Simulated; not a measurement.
A set of 12 reactions (isomerisation), with CCSD(T)/CBS values in kJ/mol:

```
                                                   reaction      ΔE
  `[CH2]1O[SiH2][SiH2][AlH]1` → `[AlH2][CH]1O[SiH2][SiH2]1`    75.8
                            `NC(=O)C[SeH]` → `NCC(=O)[SeH]`    59.8
                          `CN[SiH](Cl)Cl` → `N[SiH](Cl)CCl`    89.1
                                `FC(F)C(F)F` → `FCC(F)(F)F`   -25.3
                             `[SiH3]CBC=S` → `S[SiH2]C1BC1`   -22.4
                  `C[S][In]([CH3])[F]` → `FC[CH2][InH][SH]`   126.8
                      `C[SiH2]C(=N)O` → `C[Si@H]1O[C@@H]1N`     9.5
                   `C[SiH2][SiH](N)Cl` → `C[SiH2]N[SiH2]Cl`   -63.2
`[CH2]1O[SiH2][SiH2][AlH]1` → `[OH][Al]1[CH2][SiH2][SiH2]1`  -145.1
                       `[SiH3]C1OC=CO1` → `C=C1C[SiH](O)O1`  -350.8
                        `C/C=C(\C)[SiH3]` → `CC/C=C/[SiH3]`     1.4
                             `C[SiH2]C(=N)O` → `CN(C)[Si]O`   -92.0
```

Calculated with an electronic-structure code (gas phase, PBE0-D4/def2-TZVP geometries, no zero-point term in ΔE). CCSD(T)/CBS adds triple-zeta CCSD(T) − MP2 to the extrapolated MP2 energy (def2 sets, frozen cores). Double bonds are as drawn, so ΔE can hold a change between cis and trans. DFT in def2-TZVPP. def2 core potentials past Kr. For In, Se outer-core shells are correlated without core-valence functions, which leaves a few kJ/mol of doubt a bond. Scalar relativity is left out up to krypton. Each species was taken in one conformer, which may not be the lowest. Close contacts that the SMILES don't draw, and that count in the energies: In···F 2.64 Å in `FC[CH2][InH][SH]`.

**Question.** Give the mean, mean absolute and largest difference (level minus CCSD(T)/CBS, kJ/mol) for: r2SCAN-D4, PBE0-D4, ωB97M-V, B2PLYP, r2SCAN, PBE0, HF/def2-TZVPP, MP2/def2-TZVPP, SCS-MP2/def2-TZVPP, CCSD/def2-TZVPP, HF/def2-QZVPP, MP2/def2-QZVPP, SCS-MP2/def2-QZVPP, MP2/CBS(def2). (Best estimate.)

**Answer.** The calculation gave: 
```tsv
level	mean	mean absolute	largest
r2SCAN-D4	1.9	4.9	18.4
PBE0-D4	2.7	7.0	-15.2
ωB97M-V	-1.5	3.8	-10.9
B2PLYP	1.8	2.5	4.0
r2SCAN	1.9	5.0	18.9
PBE0	2.5	7.0	-16.9
HF/def2-TZVPP	3.8	11.3	26.6
MP2/def2-TZVPP	-3.4	5.1	-13.4
SCS-MP2/def2-TZVPP	-1.0	2.6	-9.7
CCSD/def2-TZVPP	-0.1	3.0	-10.4
HF/def2-QZVPP	3.4	11.0	25.0
MP2/def2-QZVPP	-3.9	6.7	-17.8
SCS-MP2/def2-QZVPP	-1.6	3.5	-9.4
MP2/CBS(def2)	-4.1	7.5	-20.3
```

The largest T1 diagnostic in the set is 0.017, for `[SiH3]CBC=S` (customary mark 0.02).

CCSD(T)/CBS is a level of theory with its own doubt, and the functionals carry their triple-zeta basis error, so these figures describe this set and don't rank the functionals.

Wall-clock times of runs on species here (8 to 15 atoms): PBE0-D4/def2-TZVPP single point (22 runs), 1.6 to 7.5 s each; r2SCAN-D4/def2-TZVPP single point (22 runs), 2.1 to 9 s each; wB97M-V/def2-TZVPP single point (22 runs), 5 to 23 s each; MP2/def2-QZVPP single point (22 runs), 13 to 49 s each; PBE0-D4/def2-TZVP vibrational analysis (15 runs), 81 s to 5.6 min each; CCSD(T)/def2-TZVPP single point (22 runs), 42 s to 20 min each. They ran on 4 threads of various AMD EPYC, Arm Neoverse and Intel Xeon processors (where recorded). Some hosts were shared, and the program was a development build.
